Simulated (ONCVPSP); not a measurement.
## Varying the ONCV potential for thorium (Th)

Base potential:

- Element: Th
- Generator: ONCVPSP 4.0.1
- Type: optimised norm-conserving Vanderbilt (ONCV)
- Functional: PBE
- Relativity: fully relativistic
- Frozen core: [Xe] 4f14 5d10
- Valence charge: 12
- Reference configuration: 6s2 6p6 6d2 7s2
- Partial waves: 6s+7s: rc 2.35 bohr, ncon 3, nbas 8, qcut 6 1/bohr, 3 projectors, debl 2.4 Ha; 6p: rc 2.35 bohr, ncon 3, nbas 6, qcut 4.8 1/bohr, 2 projectors, debl 3.5 Ha; 6d: rc 4.00 bohr, ncon 5, nbas 9, qcut 3.7 1/bohr, 1 projector; f scattering state at 0.4 Ha: rc 3.30 bohr, ncon 4, nbas 7, qcut 3.7 1/bohr, 1 projector
- Local potential: polynomial inside 2.20 bohr (lpopt 1, dvloc0 1 Ha)
- Core correction: Teter function, fcfact 3.75, rcfact 1.4

Open shells are filled in proportion to 2j + 1.

In the f channel the program set the typed energies aside and used -0.125 Ha (j = l + 1/2; the other j can differ).

Cutoffs, loose and tight: the cutoffs (Ha) at which the residual kinetic energy of the hardest occupied pseudo-wave falls to 1 and 0.1 mHa per electron. They do not see the model core or the augmentation charge, which bear on the density cutoff. Test errors are all-electron minus pseudo excitation energies from the reference, over the configurations 6s2 6p6 6d2 7s1; 6s2 6p6 6d2 7s0; 6s2 6p6 6d1 7s0; 6s2 6p6 6d2 7s0 7p2. A dash means not determined; rows that change the core or the reference have their own tests.

| change | outcome | cutoff, loose | cutoff, tight | bound ghosts | GHOST(+) flags above zero | largest test error (meV) |
| --- | --- | --- | --- | --- | --- | --- |
| base | generated, projector energies reset by the program | 11 Ha | 13 Ha | none | s | +15 |
| core correction Teter function, fcfact 1.4, rcfact 1.4 | generated, projector energies reset by the program | 11 Ha | 13 Ha | none | s | +16 |
| core correction Teter function, fcfact 1.9, rcfact 1.4 | generated, projector energies reset by the program | 11 Ha | 13 Ha | none | s | +16 |
| core correction Teter function, fcfact 2.9, rcfact 1.4 | generated, projector energies reset by the program | 11 Ha | 13 Ha | none | s | +15 |
| core correction Teter function, fcfact 3.8, rcfact 1.4 | generated, projector energies reset by the program | 11 Ha | 13 Ha | none | s | +15 |
| core correction Teter function, fcfact 4.4, rcfact 1.4 | generated, projector energies reset by the program | 11 Ha | 13 Ha | none | s | +14 |
| core correction Teter function, fcfact 5.1, rcfact 1.4 | generated, projector energies reset by the program | 11 Ha | 13 Ha | none | s | +14 |
| core correction Teter function, fcfact 6.1, rcfact 1.4 | generated, projector energies reset by the program | 11 Ha | 13 Ha | none | s | +13 |
| core correction Teter function, fcfact 6.8, rcfact 1.4 | generated, projector energies reset by the program | 11 Ha | 13 Ha | none | s | +13 |
| core correction Teter function, fcfact 7.8, rcfact 1.4 | generated, projector energies reset by the program | 11 Ha | 13 Ha | none | s | +12 |

Reading the sweep of the fcfact (base included, trends over the rows without a ghost): The loose cutoff stays near 11 Ha. The median size of the test errors (rows with all tests solved) is not monotonic: lowest 4.6 meV at 4.4, highest 8.4 meV at 7.8.

Time and hardware: 9 timed runs behind this took 6.4 to 6.5 s of wall time each (median 6.5 s), on one thread (processor not recorded).
